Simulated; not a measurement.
Lr, 103 electrons, occupied as [Rn] 5f12 6d1 7s2 7p2 (not the ground configuration).

All-electron calculation, Dirac Kohn-Sham, LDA (Slater exchange, Perdew-Wang correlation), spin-unpolarised, spherical densities, finite nucleus; open shells are shared between the two j in proportion to 2j + 1; Fermi nuclear charge, rms radius 5.95 fm (estimated from 0.836 A^(1/3) + 0.57 fm). Program: a radial shooting solver on a logarithmic mesh with Libxc functionals.

Energy parts (hartree):
| part | energy |
|---|---|
| total | -37707.1026 |
| kinetic | 49606.0922 |
| electron-nucleus | -100501.4614 |
| Hartree | 13763.3437 |
| exchange-correlation | -575.0771 |

Orbitals (lengths in bohr, moments of r in powers of bohr; <r^-3> diverges for s and p1/2):
orbital,occ.,eigenvalue (hartree),<r^2>,<r^-3>
1s1/2,2,-5628.540,0.0001873,-
2s1/2,2,-1100.179,0.002703,-
2p1/2,2,-1067.515,0.001801,-
2p3/2,4,-816.7875,0.002953,53670
3s1/2,2,-287.8128,0.01762,-
3p1/2,2,-272.3123,0.01558,-
3p3/2,4,-212.8713,0.02158,14000
3d3/2,4,-188.4066,0.01595,2522
3d5/2,6,-177.2567,0.01751,1800
4s1/2,2,-78.38924,0.07995,-
4p1/2,2,-71.05891,0.07841,-
4p3/2,4,-54.69850,0.1037,3930
4d3/2,4,-43.12978,0.1001,681.2
4d5/2,6,-40.27837,0.1076,470.6
4f5/2,6,-25.02250,0.09572,123.9
4f7/2,8,-24.21611,0.09914,114.0
5s1/2,2,-18.87337,0.3208,-
5p1/2,2,-15.76668,0.3388,-
5p3/2,4,-11.37964,0.4479,1047
5d3/2,4,-6.82548,0.5303,158.0
5d5/2,6,-6.17906,0.5735,106.8
5f5/2,5.14286,-1.07181,1.023,17.13
5f7/2,6.85714,-0.96528,1.083,15.33
6s1/2,2,-3.10509,1.481,-
6p1/2,2,-2.11967,1.783,-
6p3/2,4,-1.36312,2.560,168.6
6d3/2,0.4,-0.31038,5.498,13.05
6d5/2,0.6,-0.25935,6.307,8.186
7s1/2,2,-0.34230,9.896,-
7p1/2,0.666667,-0.16126,15.80,-
7p3/2,1.33333,-0.09622,24.64,13.81

The highest occupied level is 7p3/2 at -2.618 eV. Summed over all electrons, <r^2> = 110.8 bohr^2, which gives a Langevin (diamagnetic) susceptibility term of -87.7 x 10^-6 cm^3/mol. The density falls to 0.001 e/bohr^3 at r = 5.43 bohr. The electron density at the nucleus is 1.567e+07 e/bohr^3.

Cost: the run behind this took 0.25 s (wall time) on one thread (processor not recorded).
